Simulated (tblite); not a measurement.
Compound: C6H13BO2.
SMILES with atom numbers: `[CH3:1][O:2][BH:3][CH2:4][C@H:5]1[CH2:6][CH2:7][CH2:8][O:9]1` (hydrogens: H10, H11, H12 on C1; H13 on B3; H14, H15 on C4; H16 on C5; H17, H18 on C6; H19, H20 on C7; H21, H22 on C8)

Structure used (GFN2-xTB), in Å, numbered top down from 1:
```
atom  x, y, z in Å
C1    -3.7903    0.0887   -0.2007
O2    -3.0424   -1.1020   -0.2222
B3    -1.7342   -1.2239   -0.3924
C4    -0.7162   -0.0123   -0.6481
C5     0.7364   -0.3532   -0.3237
C6     1.7407    0.7481   -0.6813
C7     2.8862    0.4463    0.2791
C8     2.1326   -0.0522    1.5167
O9     0.8805   -0.5522    1.0788
H10   -4.6558   -0.0424   -0.8544
H11   -4.1427    0.2643    0.8185
H12   -3.2122    0.9515   -0.5363
H13   -1.3582   -2.3356   -0.3837
H14   -0.7579    0.2782   -1.7024
H15   -0.9827    0.8721   -0.0641
H16    1.0167   -1.2856   -0.8416
H17    2.0340    0.7151   -1.7281
H18    1.3102    1.7265   -0.4602
H19    3.5048    1.3141    0.4978
H20    3.5182   -0.3455   -0.1246
H21    1.9506    0.7670    2.2252
H22    2.6712   -0.8478    2.0423
```

Computed values, GFN2-xTB/tblite, gas phase, harmonic and unscaled. Errors from tens to a few hundred cm⁻¹ against measured bands are possible. Modes of hydrogen on boron can be 10 to 20 % off. One conformer, not necessarily the lowest. The optimisation stopped once no atom felt more than 0.01 eV/Å.

Lowest wavenumbers of the output (negative numbers stand for imaginary wavenumbers):
```
mode    cm-1
  1     -52.8
  2     -36.1
  3       9.4
  4      64.5
  5     112.7
  6     184.9
  7     222.1
  8     312.9
  9     345.3
 10     410.6
 11     517.8
 12     592.3
 13     623.9
 14     659.2
 15     839.5
```

Question: Is this structure a minimum?

Answer: Not by this Hessian. 2 modes are imaginary beyond 20i (53i and 36i cm⁻¹), so at this level the point lies at or near a saddle of order 2. The curvature is small, so loose convergence or finite differences may be the whole cause.

Question: Which atoms move in the imaginary modes?

Answer: 53i: H11 (methyl hydrogen) 37 %, H12 (methyl hydrogen) 30 %, H10 (methyl hydrogen) 28 %; 36i: O9 (cyclic ether oxygen) 43 %, C8 (sp3 carbon bound to oxygen) 20 %, H21 (methylene hydrogen) 13 %, H22 (methylene hydrogen) 12 %. These are shares of the mass-weighted motion.

Question: What is the remedy?

Answer: Step along such a mode in both directions, optimise again with tighter thresholds and repeat the frequencies. The zero-point energy of this point (116.4 kcal/mol) counts the 58 real modes alone, and thermal corrections from it aren't those of a minimum.

The GFN2-xTB harmonic vibrations run behind this (22 atoms in its input) took 0.85 s on one thread of Arm Neoverse V1, with a peak memory of 0.18 GiB. The host was shared with other jobs.
